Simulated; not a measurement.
Program: an electronic-structure code.

input.yaml

```yaml
crystal:
  periodic: [false, false, false]
  atoms:
    - { symbol: C, position_ang: [-0.481596, 1.51114, 0.215234] }
    - { symbol: Si, position_ang: [-1.563032, 0.674936, -1.149686] }
    - { symbol: S, position_ang: [-0.697813, -1.297609, -1.215418] }
    - { symbol: C, position_ang: [0.691878, -1.464281, -0.014982] }
    - { symbol: H, position_ang: [-0.583603, 0.995081, 1.189069] }
    - { symbol: H, position_ang: [0.594549, 1.508579, -0.040183] }
    - { symbol: H, position_ang: [-0.795713, 2.559092, 0.35511] }
    - { symbol: H, position_ang: [0.346282, -1.276514, 1.012847] }
    - { symbol: H, position_ang: [1.50645, -0.765406, -0.259599] }
    - { symbol: H, position_ang: [1.0658, -2.496417, -0.089392] }
basis:
  gaussian: { orbitals: "6-31G*" }
hamiltonian:
  xc: pbe
  dispersion: d4
neb:
  order_check: false
  images: 4
  f_tol: 0.05
  max_iterations: 8
  initial_path: idpp
  climbing: false
  final_atoms:
    - { symbol: C, position_ang: [-0.37084392, 1.5563652, 0.08061873] }
    - { symbol: Si, position_ang: [-1.62990443, 0.64721955, -1.06813788] }
    - { symbol: S, position_ang: [-0.88825415, -1.3736402, -0.98471865] }
    - { symbol: C, position_ang: [0.60209215, -1.50131629, 0.09423698] }
    - { symbol: H, position_ang: [-0.38448595, 1.1513458, 1.11068737] }
    - { symbol: H, position_ang: [0.66877059, 1.46647531, -0.28820345] }
    - { symbol: H, position_ang: [-0.6191207, 2.62987719, 0.13641507] }
    - { symbol: H, position_ang: [0.91137546, -2.55728874, 0.09992621] }
    - { symbol: H, position_ang: [0.36959058, -1.18572292, 1.12274923] }
    - { symbol: H, position_ang: [1.42398237, -0.88471389, -0.30057362] }
  n_images: 5
```

Run as:

```bash
$ dft run input.yaml --threads 1 --pin off --max-ram 2048MiB --backend cpu --events-out ev --progress --plain --runs-dir out
```

Problem. Does this input run?

Solution. The program refused the input.

```
Error: YAML parse error: error: line 37 column 3: unknown field `n_images`, expected one of images, spring, climbing, order_check, relax_end_points, f_tol, exx_force_gate, max_iterations, max_displacement, density_extrapolation, optimiser, initial_path, freeze_fraction, magnetization_jump, magnetization_bend, levels_near_fermi, parallel_images, constraints, final_atoms
  --> <input>:37:3
   |
35 |     - { symbol: H, position_ang: [0.36959058, -1.18572292, 1.122749…
36 |     - { symbol: H, position_ang: [1.42398237, -0.88471389, -0.30057…
37 |   n_images: 5
   |   ^ unknown field `n_images`, expected one of images, spring, climbing, order_check, relax_end_points, f_tol, exx_force_gate, max_iterations, max_displacement, density_extrapolation, optimiser, initial_path, freeze_fraction, magnetization_jump, magnetization_bend, levels_near_fermi, parallel_images, constraints, final_atoms
```

Timing: the PBE-D4/6-31G* path search behind this (10 atoms in its input) lasted 0.02 s of wall time on one thread of Intel Xeon 6975P-C (Granite Rapids). The host was shared, and the program was a development build.
